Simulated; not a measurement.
The gradient vanishes at this geometry of boric acid.

```xyz
7

O     -1.2187    -0.9785    -0.1004
B     -0.0930    -0.2078    -0.0280
O     -0.2403     1.1506     0.1855
O      1.1023    -0.8670    -0.1769
H     -2.0105    -0.4413     0.0135
H      0.5817     1.6474     0.2280
H      1.8787    -0.3033    -0.1218
```
Charge 0, spin multiplicity 1.

### Question
Minimum or saddle, according to frozen-core MP2/def2-TZVP, restricted?

### Answer
Minimum. Vibrational wavenumbers (cm⁻¹): 282, 446, 460, 472, 523, 674 (the lowest ones).
